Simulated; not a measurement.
Geometry optimisation, RKS PBE-D4/def2-SVP.

input.yaml

```yaml
crystal:
  periodic: [false, false, false]
  atoms:
    - { symbol: C, position_ang: [-1.2481, -0.9967, 0.3552] }
    - { symbol: Si, position_ang: [0.4339, -0.3619, 0.6965] }
    - { symbol: S, position_ang: [1.7475, -0.7484, -0.9309] }
    - { symbol: Ge, position_ang: [1.1555, 1.382, -0.6606] }
    - { symbol: Cl, position_ang: [-0.3867, 1.894, -2.1735] }
    - { symbol: H, position_ang: [-1.3915, -1.9991, 0.6438] }
    - { symbol: H, position_ang: [-1.9932, -0.3354, 0.9216] }
    - { symbol: H, position_ang: [-1.4705, -0.8382, -0.7478] }
    - { symbol: H, position_ang: [1.0271, -0.3885, 2.0873] }
    - { symbol: H, position_ang: [2.84647, -1.10295, -1.68653] }
basis:
  gaussian: { orbitals: def2-SVP }
hamiltonian:
  xc: pbe
  dispersion: d4
relax:
  f_tol: 0.02
  max_steps: 50
```

Command:

```bash
$ dft run input.yaml --threads 2 --pin off --max-ram 3072MiB --backend cpu --events-out ev --progress --plain --runs-dir out
```

Where does it end, and by what steps?

The forces met the threshold. The force dipped under the threshold on the way, but the program's further checks kept it going. After 13 steps the energy has fallen by 1.936 eV; H10 moved furthest, 1.06 Å.

| step | energy less start (eV) | largest force component (eV/Å) | accepted |
| --- | --- | --- | --- |
| 0 | 0.0000 | 3.483 | yes |
| 1 | -0.8245 | 1.554 | yes |
| 2 | -1.2736 | 1.037 | yes |
| 3 | -1.5097 | 1.631 | yes |
| 4 | -1.7083 | 1.443 | yes |
| 5 | -1.8470 | 0.974 | yes |
| 6 | -1.9030 | 0.270 | yes |
| 7 | -1.8835 | 0.401 | no |
| 8 | -1.9295 | 0.095 | yes |
| 9 | -1.9303 | 0.283 | yes |
| 10 | -1.9322 | 0.110 | yes |
| 11 | -1.9356 | 0.029 | yes |
| 12 | -1.9359 | 0.014 | yes |
| 13 | -1.9360 | 0.008 | yes |

```xyz
10
Properties=species:S:1:pos:R:3
C -1.280 -0.891 0.348
Si 0.458 -0.174 0.486
S 1.653 -0.934 -1.316
Ge 1.320 1.682 -0.880
Cl -0.561 1.666 -2.143
H -1.269 -1.998 0.308
H -1.875 -0.573 1.229
H -1.762 -0.486 -0.564
H 1.208 -0.752 1.664
H 2.828 -1.034 -0.627
```

Whether the end is a true minimum wasn't checked by a vibrational analysis.

The run took 47 s on 2 threads of Arm Neoverse V1, on a shared host, peak memory 0.19 GiB.
